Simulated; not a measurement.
`C[N](C)[In]([OH])[Cl]` + NH₃ → `C[N](C)[In]([NH2])[OH]` + HCl  (ligand exchange at the In–Cl bond)

Calculated with an electronic-structure code (gas phase, PBE0-D4/def2-TZVP geometries, no zero-point term in ΔE). CCSD(T)/CBS is the MP2 limit (def2-TZVPP, def2-QZVPP) plus CCSD(T) − MP2 in def2-TZVPP, frozen cores. This one scheme is used for every species. Functionals use def2-TZVPP. B3LYP here is the variant with VWN-RPA as its local correlation; programs differ in this. Elements past krypton have def2 core potentials. For In outer-core shells are correlated without core-valence functions, which leaves a few kJ/mol of doubt a bond. One conformer a species, not always the lowest.

```json
{"level": "PBE-D4", "ΔE (eV)": "1.22"}
{"level": "r2SCAN-D4", "ΔE (eV)": "1.29"}
{"level": "PBE0-D4", "ΔE (eV)": "1.28"}
{"level": "B3LYP", "ΔE (eV)": "1.27"}
{"level": "HF/def2-TZVPP", "ΔE (eV)": "1.44"}
{"level": "MP2/def2-TZVPP", "ΔE (eV)": "1.21"}
{"level": "SCS-MP2/def2-TZVPP", "ΔE (eV)": "1.21"}
{"level": "CCSD(T)/def2-TZVPP", "ΔE (eV)": "1.19"}
```

Task: What does CCSD(T)/CBS give? (An estimate is asked.)

Result: Computed: +1.21 eV. The listed levels differ from it by 0.01, 0.08, 0.07, 0.06, 0.23, 0.00, 0.00, -0.02 eV.

Largest T1 diagnostic among the species: 0.015.

In def2-TZVPP, CCSD(T) changes the Hartree–Fock value by −0.25 eV (the triples alone add −0.02 eV) and MP2 changes it by −0.24 eV. From PBE to PBE0 (25 % exact exchange), in def2-TZVPP and without D4, ΔE moves by +0.06 eV.

CCSD(T)/CBS has its own doubt, a few kJ/mol and more with outer-core shells, so smaller differences from it don't rank the levels.

Wall times of runs on species here (2 to 15 atoms): PBE0-D4/def2-TZVPP single point (4 runs), 0.2 to 4.4 s each on 2 threads, plus one NVIDIA H100 GPU for 2 of the runs; PBE0-D4/def2-TZVP relaxation (4 runs), 0.65 to 33 s each on 2 threads, plus one NVIDIA H100 GPU for 2 of the runs. The processor was AMD EPYC 7R13 (where recorded). Some hosts and some GPUs were shared, and the program was a development build.
